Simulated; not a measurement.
Reactions of `COCCOC=O`.

Gas-phase electronic energies from the program, PBE0-D4/def2-TZVP geometries. CCSD(T)/CBS adds triple-zeta CCSD(T) − MP2 to the extrapolated MP2 energy (def2 sets, frozen cores). This one scheme is used for every species. DFT in def2-TZVPP. One conformer a species, not always the lowest.

```
                                       reaction  CCSD(T)/CBS(def2) (kJ/mol)
          `COCCOC=O` + `CF` → `COCCCF` + `O=CO`                         -51
`COCCOC=O` + `[SiH3]S` → `O=CS[SiH3]` + `COCCO`                           ?
      `COCCOC=O` + `C=CS` → `C=CSC=O` + `COCCO`                          18
            `COCCOC=O` + H₂O → `COCO` + `COC=O`                          27
        `COCCOC=O` + `C=N` → `COCC=N` + `COC=O`                          -6
```

Fill in the missing values. (Estimate.)

The program gave: `COCCOC=O` + `[SiH3]S` → `O=CS[SiH3]` + `COCCO`: +27.6 kJ/mol.

Largest T1 diagnostic: 0.017, for `O=CS[SiH3]`.

Wall-clock times of runs on species here: PBE0-D4/def2-TZVP vibrational analysis (10 runs), 0.8 s to 3.2 min each. They ran on 2 to 8 threads of various AMD EPYC, Arm Neoverse and Intel Xeon processors (where recorded). Some shared hosts; development build.
